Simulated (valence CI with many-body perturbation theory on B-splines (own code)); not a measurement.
## E1 transitions of Ds⁶⁺

Method: valence CI with perturbative core correlation (CI+MBPT): four valence electrons over a frozen Dirac-Fock core [Rn] 5f14, a basis of 7 s, 7 p, 8 d, 6 f, 4 g, 1 h functions for each j, with the one-electron correlation potential Σ1 (screened to all orders), the two-electron term Σ2, the three-electron term Σ3, Breit, model QED; selected single and double excitations, second order for the rest, scaled by the run's own slope (own B-spline code, finite nucleus).

No measured spectrum was set against this ion. As an estimate, terms of the open shell hold to 2 to 4 % of their energy, and close levels can change places; different configurations can be misplaced against each other by 1,000 to 8,000 cm⁻¹. The list stops below the first excitations out of the core. The start configuration was taken from a lighter ion of the sequence.

Lines 301 to 350 of 600 in falling wavelength, among levels below 269920 cm⁻¹, chosen from the strongest by gf and those to the six lowest levels. Wavelengths and rates use the calculated energies, so an error of 2000 cm⁻¹ moves a line at 604.3 Å by 1.2 % and its rate by three times that or more. Electric multipoles are in the length gauge, E1 and E2 with the static RPA response of the core. Weak lines are less certain than strong ones. Lines between different terms over intervals too small for the method are left out, as are lines whose strength nearly cancels. Where a level lies close to another of its J and parity, the split of strength between their lines is uncertain. The highest levels of a list are the least certain.

Levels are named by their leading jj configuration (3d3/2^4 stands for four electrons in 3d with j = 3/2), which in mixed levels can hold well under half, so a name can repeat and another be missing. Letters in brackets count levels of one name in rising energy.

```
λ vac (Å)                          Upper                       Lower   A (s⁻¹)  log gf  Branch %
    604.3  (6d3/2^2 6d5/2 7p3/2) J=3 [d]  (6d3/2^2 6d5/2 7s) J=2 [a]  1.71e+09   -0.18      11.7
    604.2  (6d3/2^2 6d5/2 7p3/2) J=3 [e]     (6d3/2 6d5/2^3) J=3 [c]  7.20e+08   -0.56       6.3
    604.2            (6d5/2^3 7p1/2) J=4     (6d3/2 6d5/2^3) J=4 [a]  1.10e+09   -0.27      17.2
    604.1  (6d3/2^2 6d5/2 7p1/2) J=1 [a]         (6d3/2^3 6d5/2) J=1  1.20e+09   -0.71      46.7
    603.6     (6d3/2^2 7s 7p1/2) J=2 [a]   (6d3/2^2 6d5/2^2) J=3 [b]  6.67e+08   -0.74      27.2
    603.0  (6d3/2 6d5/2^2 7p1/2) J=3 [b]   (6d3/2^2 6d5/2^2) J=2 [b]  3.15e+08   -0.92       8.6
    602.3            (6d5/2^3 7p1/2) J=5         (6d3/2 6d5/2^3) J=5  9.52e+08   -0.24      18.6
    602.3     (6d3/2 6d5/2 7s 7p1/2) J=2  (6d3/2^2 6d5/2 7s) J=1 [a]  4.15e+09    0.05      41.1
    601.9  (6d3/2^2 6d5/2 7p3/2) J=3 [b]  (6d3/2^2 6d5/2 7s) J=3 [a]  8.20e+08   -0.51       6.0
    601.0      (6d3/2 6d5/2^2 7p1/2) J=6       (6d3/2^2 6d5/2^2) J=6  2.30e+09    0.21      58.5
    600.6  (6d3/2^2 6d5/2 7p3/2) J=3 [c]     (6d3/2 6d5/2^3) J=3 [b]  2.95e+08   -0.95       2.5
    600.5  (6d3/2 6d5/2^2 7p1/2) J=5 [b]   (6d3/2^2 6d5/2^2) J=4 [b]  3.31e+08   -0.71       4.9
    600.1  (6d3/2^2 6d5/2 7p1/2) J=4 [b]         (6d3/2^3 6d5/2) J=4  4.30e+09    0.32      66.0
    599.7  (6d3/2^2 6d5/2 7p3/2) J=2 [b]  (6d3/2^2 6d5/2 7s) J=3 [a]  3.44e+08   -1.03       3.2
    599.7  (6d3/2 6d5/2^2 7p1/2) J=3 [c]   (6d3/2^2 6d5/2^2) J=4 [b]  1.35e+09   -0.29      21.9
    598.3      (6d3/2^2 6d5/2 7p1/2) J=0         (6d3/2^3 6d5/2) J=1  1.22e+09   -1.19      53.7
    597.8  (6d3/2^2 6d5/2 7p3/2) J=3 [b]     (6d3/2 6d5/2^3) J=2 [a]  4.05e+08   -0.82       3.0
    597.6  (6d3/2 6d5/2^2 7p1/2) J=5 [a]   (6d3/2^2 6d5/2^2) J=4 [a]  7.29e+08   -0.37      20.1
    597.3  (6d3/2^2 6d5/2 7p3/2) J=2 [d]  (6d3/2^2 6d5/2 7s) J=1 [a]  5.65e+08   -0.82       4.8
    596.1            (6d5/2^3 7p1/2) J=4     (6d3/2 6d5/2^3) J=3 [a]  1.48e+09   -0.15      23.1
    595.6  (6d3/2^2 6d5/2 7p1/2) J=1 [b]         (6d3/2^3 6d5/2) J=2  3.05e+09   -0.31      41.8
    595.1  (6d3/2^2 6d5/2 7p3/2) J=2 [c]     (6d3/2 6d5/2^3) J=3 [b]  7.97e+08   -0.67       6.4
    594.6  (6d3/2^2 6d5/2 7p3/2) J=1 [a]   (6d3/2^2 6d5/2^2) J=2 [d]  6.58e+08   -0.98       4.0
    594.0  (6d3/2 6d5/2^2 7p1/2) J=4 [b]   (6d3/2^2 6d5/2^2) J=3 [a]  4.96e+08   -0.63       7.7
    593.8            (6d5/2^3 7p1/2) J=5     (6d3/2 6d5/2^3) J=4 [a]  2.26e+08   -0.88       4.4
    592.2  (6d3/2^2 6d5/2 7p3/2) J=3 [d]     (6d3/2 6d5/2^3) J=3 [b]  1.08e+09   -0.40       7.4
    592.0        (6d5/2^3 7p1/2) J=2 [a]  (6d3/2^2 6d5/2 7s) J=3 [a]  1.60e+09   -0.38      21.8
    590.9     (6d3/2^2 7s 7p1/2) J=2 [b]            (6d3/2^3 7s) J=2  5.87e+09    0.19      58.4
    590.4  (6d3/2^2 6d5/2 7p3/2) J=1 [c]  (6d3/2^2 6d5/2 7s) J=2 [a]  7.30e+08   -0.94       7.3
    590.0  (6d3/2^2 6d5/2 7p3/2) J=3 [c]  (6d3/2^2 6d5/2 7s) J=3 [a]  6.75e+08   -0.61       5.6
    590.0  (6d3/2 6d5/2^2 7p1/2) J=4 [c]   (6d3/2^2 6d5/2^2) J=4 [b]  9.77e+08   -0.34      19.4
    589.7  (6d3/2 6d5/2^2 7p1/2) J=5 [b]       (6d3/2^2 6d5/2^2) J=6  2.03e+09    0.07      30.0
    589.3      (6d3/2 6d5/2^2 7p1/2) J=6       (6d3/2^2 6d5/2^2) J=5  4.82e+08   -0.49      12.2
    589.2  (6d3/2 6d5/2^2 7p1/2) J=4 [b]   (6d3/2^2 6d5/2^2) J=4 [a]  3.31e+09    0.19      51.5
    588.6            (6d3/2^3 7p3/2) J=3   (6d3/2^2 6d5/2^2) J=3 [b]  5.18e+08   -0.73       3.7
    588.3     (6d3/2^2 7s 7p1/2) J=1 [a]            (6d3/2^3 7s) J=1  6.69e+09    0.02      67.3
    588.2     (6d3/2 6d5/2 7s 7p1/2) J=1  (6d3/2^2 6d5/2 7s) J=1 [a]  2.50e+09   -0.41      23.8
    588.0        (6d5/2^3 7p1/2) J=2 [a]     (6d3/2 6d5/2^3) J=2 [a]  6.20e+08   -0.79       8.5
    587.9  (6d3/2 6d5/2^2 7p1/2) J=4 [c]   (6d3/2^2 6d5/2^2) J=3 [b]  3.40e+08   -0.80       6.7
    587.9  (6d3/2 6d5/2^2 7p1/2) J=2 [c]   (6d3/2^2 6d5/2^2) J=2 [b]  1.15e+09   -0.52      23.4
    587.5  (6d3/2^2 6d5/2 7p3/2) J=4 [b]  (6d3/2^2 6d5/2 7s) J=3 [a]  3.68e+08   -0.77       4.4
    587.5  (6d3/2^2 6d5/2 7p3/2) J=4 [a]     (6d3/2 6d5/2^3) J=4 [a]  2.32e+08   -0.97       2.1
    587.0     (6d3/2 6d5/2 7s 7p1/2) J=2     (6d3/2 6d5/2^3) J=3 [b]  3.91e+08   -1.00       3.9
    586.8  (6d3/2 6d5/2^2 7p1/2) J=1 [b]       (6d3/2^2 6d5/2^2) J=1  8.88e+08   -0.86      12.6
    586.2  (6d3/2^2 6d5/2 7p3/2) J=2 [a]   (6d3/2^2 6d5/2^2) J=2 [d]  3.28e+08   -1.07       2.2
    586.1  (6d3/2^2 6d5/2 7p3/2) J=3 [c]     (6d3/2 6d5/2^3) J=2 [a]  3.70e+08   -0.88       3.1
    585.6     (6d3/2 6d5/2 7s 7p1/2) J=4     (6d3/2 6d5/2^3) J=3 [b]  1.28e+09   -0.23      12.0
    585.0     (6d3/2 6d5/2 7s 7p1/2) J=1  (6d3/2^2 6d5/2 7s) J=2 [a]  1.89e+09   -0.54      17.9
    584.3  (6d3/2^2 6d5/2 7p1/2) J=2 [b]         (6d3/2^3 6d5/2) J=1  2.00e+09   -0.29      40.8
    583.8  (6d3/2 6d5/2^2 7p1/2) J=1 [a]   (6d3/2^2 6d5/2^2) J=0 [a]  9.16e+08   -0.85      22.2
```

Timing: the calculation behind this took 5.1 min of wall time on one thread of Arm Neoverse V1. The host was shared, so the time is rough.
